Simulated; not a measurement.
All-electron atom: No+ in [Rn] 5f13 7s1 7p1 (not the ground configuration).

Method: Dirac Kohn-Sham, PBE, spin-unpolarised, spherical densities, point nucleus; open shells fill j = l - 1/2 first; computed with a radial shooting solver on a logarithmic mesh with Libxc functionals.

Energy parts (hartree):
part                       energy
total                 -36811.5083
kinetic                48537.0570
electron-nucleus      -98229.8219
Hartree                13464.8532
exchange-correlation    -583.5966

Orbitals (lengths in bohr, moments of r in powers of bohr; r(90%) holds 90 % of the orbital's charge):
1s1/2: occ. 2; eigenvalue (hartree) -5512.914; <r^2> 0.0001916; r(90%) 0.0217; small-component weight 1.64e-01
2s1/2: occ. 2; eigenvalue (hartree) -1072.757; <r^2> 0.002774; r(90%) 0.0763; small-component weight 3.95e-02
2p1/2: occ. 2; eigenvalue (hartree) -1036.882; <r^2> 0.001864; r(90%) 0.0654; small-component weight 3.96e-02
2p3/2: occ. 4; eigenvalue (hartree) -798.0192; <r^2> 0.003020; r(90%) 0.0810; small-component weight 3.18e-02
3s1/2: occ. 2; eigenvalue (hartree) -279.5869; <r^2> 0.01808; r(90%) 0.185; small-component weight 1.37e-02
3p1/2: occ. 2; eigenvalue (hartree) -263.4563; <r^2> 0.01608; r(90%) 0.178; small-component weight 1.37e-02
3p3/2: occ. 4; eigenvalue (hartree) -206.9335; <r^2> 0.02210; r(90%) 0.207; small-component weight 1.14e-02
3d3/2: occ. 4; eigenvalue (hartree) -182.8254; <r^2> 0.01636; r(90%) 0.184; small-component weight 1.13e-02
3d5/2: occ. 6; eigenvalue (hartree) -172.1701; <r^2> 0.01792; r(90%) 0.191; small-component weight 1.07e-02
4s1/2: occ. 2; eigenvalue (hartree) -75.60670; <r^2> 0.08222; r(90%) 0.386; small-component weight 5.18e-03
4p1/2: occ. 2; eigenvalue (hartree) -68.15940; <r^2> 0.08105; r(90%) 0.387; small-component weight 5.07e-03
4p3/2: occ. 4; eigenvalue (hartree) -52.67815; <r^2> 0.1064; r(90%) 0.441; small-component weight 4.18e-03
4d3/2: occ. 4; eigenvalue (hartree) -41.30336; <r^2> 0.1031; r(90%) 0.442; small-component weight 3.96e-03
4d5/2: occ. 6; eigenvalue (hartree) -38.59588; <r^2> 0.1107; r(90%) 0.457; small-component weight 3.76e-03
4f5/2: occ. 6; eigenvalue (hartree) -23.60753; <r^2> 0.09902; r(90%) 0.448; small-component weight 3.42e-03
4f7/2: occ. 8; eigenvalue (hartree) -22.84652; <r^2> 0.1025; r(90%) 0.455; small-component weight 3.34e-03
5s1/2: occ. 2; eigenvalue (hartree) -17.87813; <r^2> 0.3328; r(90%) 0.769; small-component weight 1.83e-03
5p1/2: occ. 2; eigenvalue (hartree) -14.78384; <r^2> 0.3537; r(90%) 0.797; small-component weight 1.72e-03
5p3/2: occ. 4; eigenvalue (hartree) -10.70573; <r^2> 0.4650; r(90%) 0.914; small-component weight 1.37e-03
5d3/2: occ. 4; eigenvalue (hartree) -6.27309; <r^2> 0.5563; r(90%) 1.02; small-component weight 1.15e-03
5d5/2: occ. 6; eigenvalue (hartree) -5.67525; <r^2> 0.6014; r(90%) 1.06; small-component weight 1.07e-03
5f5/2: occ. 6; eigenvalue (hartree) -0.78265; <r^2> 1.215; r(90%) 1.59; small-component weight 6.06e-04
5f7/2: occ. 7; eigenvalue (hartree) -0.69266; <r^2> 1.308; r(90%) 1.65; small-component weight 5.74e-04
6s1/2: occ. 2; eigenvalue (hartree) -2.84605; <r^2> 1.597; r(90%) 1.70; small-component weight 4.48e-04
6p1/2: occ. 2; eigenvalue (hartree) -1.91078; <r^2> 1.976; r(90%) 1.91; small-component weight 3.61e-04
6p3/2: occ. 4; eigenvalue (hartree) -1.26784; <r^2> 2.884; r(90%) 2.32; small-component weight 2.45e-04
7s1/2: occ. 1; eigenvalue (hartree) -0.44146; <r^2> 11.40; r(90%) 4.61; small-component weight 5.91e-05
7p1/2: occ. 1; eigenvalue (hartree) -0.28273; <r^2> 17.29; r(90%) 5.71; small-component weight 3.77e-05
7p3/2: occ. 0; eigenvalue (hartree) -0.22529; <r^2> 23.88; r(90%) 6.69; small-component weight 2.83e-05

The highest occupied level is 7p1/2 at -7.693 eV. The density falls to 0.001 e/bohr^3 at r = 4.82 bohr. Summed over all electrons, <r^2> = 76.48 bohr^2, which gives a Langevin (diamagnetic) susceptibility term of -60.6 x 10^-6 cm^3/mol.

Cost: the run behind this took 0.39 s on one thread (processor not recorded).
